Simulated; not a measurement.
Reactions of `[SeH]C1BO1`.

Program: an electronic-structure code. Geometries: PBE0-D4/def2-TZVP. ΔE: electronic, gas phase. CCSD(T)/CBS is the MP2 limit (def2-TZVPP, def2-QZVPP) plus CCSD(T) − MP2 in def2-TZVPP, frozen cores. This one scheme is used for every species. DFT in def2-TZVPP. For Se outer-core shells are correlated without core-valence functions, which leaves a few kJ/mol of doubt a bond. Scalar relativity is left out up to krypton. Each species was taken in one conformer, which may not be the lowest. Close contacts that the SMILES don't draw, and that count in the energies: Se···Al 2.70 Å in `[AlH2][CH2][SiH2][SeH]`.

```tsv
reaction	B2PLYP (kJ/mol)	ωB97X-V (kJ/mol)	MP2/CBS(def2) (kJ/mol)
`[SeH]C1BO1` + `FB(S)Cl` → `FB(Cl)[SeH]` + `SC1BO1`	10	9	7
`[SeH]C1BO1` + CH₄ → `CC1BO1` + H₂Se	0	-4	4
`[SeH]C1BO1` + `N[SiH2][SiH3]` → `N[SiH]([SiH3])[SeH]` + `B1CO1`	-104	-106	-113
`[SeH]C1BO1` + `CO[SiH](C)F` → `CO[SiH](F)[SeH]` + `CC1BO1`	-56	-59	-61
`[SeH]C1BO1` + `[AlH2][CH2][SiH3]` → `[AlH2][CH2][SiH2][SeH]` + `B1CO1`	-129	-137	-145
`[SeH]C1BO1` + `C=C(C)C` → `C=C(C)[SeH]` + `CC1BO1`	-1	-1	-3
`[SeH]C1BO1` + `CO[SiH2]F` → `F[SiH2]OC[SeH]` + `B1CO1`	5	2	4
`[SeH]C1BO1` + `C1CO1` → `[SeH]C1CO1` + `B1CO1`	8	6	8
`[SeH]C1BO1` + `OCF` → `OC(F)[SeH]` + `B1CO1`	8	5	10
`[SeH]C1BO1` + `CC[SiH2]S` → `S[SiH2]C[SeH]` + `CC1BO1`	-7	-8	-9
```

**Question.** Give the CCSD(T)/CBS values in the same order. (Estimate.)

**Answer.** The calculation gave: 7, -1, -110, -61, -141, -2, 2, 8, 8, -9 kJ/mol.

Largest T1 diagnostic: 0.016, for `SC1BO1`.

Wall-clock times of runs on species here (3 to 12 atoms): PBE0-D4/def2-TZVPP single point (24 runs), 0.25 to 12 s each; PBE0-D4/def2-TZVP vibrational analysis (21 runs), 1.7 s to 5.5 min each. They ran on 2 to 4 threads of various AMD EPYC, Arm Neoverse and Intel Xeon processors (where recorded). Some hosts were shared with other jobs. The program was a development build.
